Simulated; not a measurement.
A set of 12 reactions (ligand exchange), with CCSD(T)/CBS values in kJ/mol:

| reaction | ΔE |
| --- | --- |
| `[AlH2][SiH2]O[SiH3]` + `[SiH3]N[SiH3]` → `[AlH2][N]([SiH3])[SiH3]` + `[SiH3]O[SiH3]` | -120.0 |
| `[SiH3]B([SiH3])[SiH3]` + `N=C=C(O)F` → `OC(F)=C=N[SiH3]` + `[SiH3]B[SiH3]` | -47.5 |
| `BCC(C)=O` + `N=C(F)S` → `B/N=C(/F)S` + `CC(C)=O` | -105.4 |
| `CC(F)([SiH3])Br` + `[OH][AlH][CH2]F` → `F[CH2][AlH][O][SiH3]` + `CC(F)Br` | -125.3 |
| `C=C[Si](N)(Cl)O[SiH3]` + `[SiH3][NH][GeH3]` → `[SiH3][N]([SiH3])[GeH3]` + `C=C[Si](N)(O)Cl` | 46.9 |
| `CC(N)N[SiH3]` + `[OH][Sn][OH]` → `[OH][Sn][O][SiH3]` + `CC(N)N` | -61.7 |
| `F[SiH2]CC[SiH3]` + `BC(=C)O` → `BC(=C)O[SiH2]F` + `CC[SiH3]` | -104.3 |
| `[SiH3][O][In]([SH])[O][SiH3]` + `C[SiH](N)O` → `C[SiH](N)O[SiH3]` + `[OH][In]([SH])[O][SiH3]` | -4.7 |
| `CO[SiH2][AlH2]` + PH₃ → `[AlH2][SiH2]P` + CH₃OH | 54.3 |
| `N[BH][GeH3]` + H₂Te → `[GeH3][TeH]` + `BN` | -68.2 |
| `[SeH]C1BO1` + `OPO` → `OP(O)[SeH]` + `B1CO1` | -65.2 |
| `C=CS[Si](F)(F)F` + `N=C=O` → `O=C=N[Si](F)(F)F` + `C=CS` | -45.0 |

Program: an electronic-structure code. Geometries: PBE0-D4/def2-TZVP. ΔE: electronic, gas phase. CCSD(T)/CBS is the MP2 limit (def2-TZVPP, def2-QZVPP) plus CCSD(T) − MP2 in def2-TZVPP, frozen cores. This one scheme is used for every species. DFT in def2-TZVPP. B3LYP here is the variant with VWN-RPA as its local correlation; programs differ in this. Elements past krypton have def2 core potentials. For Br, Ge, In, Se, Sn, Te outer-core shells are correlated without core-valence functions, which leaves a few kJ/mol of doubt a bond. Scalar relativity is left out up to krypton. Each species was taken in one conformer, which may not be the lowest.

Q: Give the mean, mean absolute and largest difference (level minus CCSD(T)/CBS, kJ/mol) for: r2SCAN-D4, B3LYP-D4, ωB97M-V, PBE, r2SCAN, PBE0, HF/def2-TZVPP, MP2/def2-TZVPP, SCS-MP2/def2-TZVPP, CCSD/def2-TZVPP, CCSD(T)/def2-TZVPP, MP2/def2-QZVPP, SCS-MP2/def2-QZVPP, HF/CBS(def2). (Best estimate.)

A: the program gave:
```tsv
level	mean	mean absolute	largest
r2SCAN-D4	-0.8	3.5	-9.7
B3LYP-D4	-1.4	3.9	-13.8
ωB97M-V	0.1	1.9	4.1
PBE	3.3	10.3	23.6
r2SCAN	-1.0	3.6	-9.5
PBE0	1.1	5.8	19.1
HF/def2-TZVPP	-7.0	15.8	-36.7
MP2/def2-TZVPP	-2.6	4.4	-11.7
SCS-MP2/def2-TZVPP	-2.7	6.3	-13.4
CCSD/def2-TZVPP	-0.2	4.0	-8.6
CCSD(T)/def2-TZVPP	0.5	2.1	7.6
MP2/def2-QZVPP	-3.2	3.8	-11.8
SCS-MP2/def2-QZVPP	-3.2	6.0	-13.9
HF/CBS(def2)	-7.8	16.7	-39.1
```

The largest T1 diagnostic in the set is 0.018, for `N=C=O` (customary mark 0.02).

CCSD(T)/CBS is a level of theory with its own doubt, and the functionals carry their triple-zeta basis error, so these figures describe this set and don't rank the functionals.

Wall times of runs on species here (3 to 15 atoms): PBE0-D4/def2-TZVPP single point (48 runs), 0.25 to 15 s each on 2 to 4 threads, plus one NVIDIA H100 GPU for 5 of the runs; B97M-V/def2-TZVPP single point (37 runs), 0.9 to 30 s each on 2 to 4 threads; CCSD(T)/def2-QZVPP single point (7 runs), 3 s to 5.6 min each on 2 to 4 threads, plus one NVIDIA H100 GPU for one of the runs; PBE0-D4/def2-TZVP vibrational analysis (37 runs), 1.5 s to 6.5 min each on 2 to 4 threads. They ran on various AMD EPYC, Arm Neoverse and Intel Xeon processors (where recorded). Some hosts and some GPUs were shared with other jobs. The program was a development build.
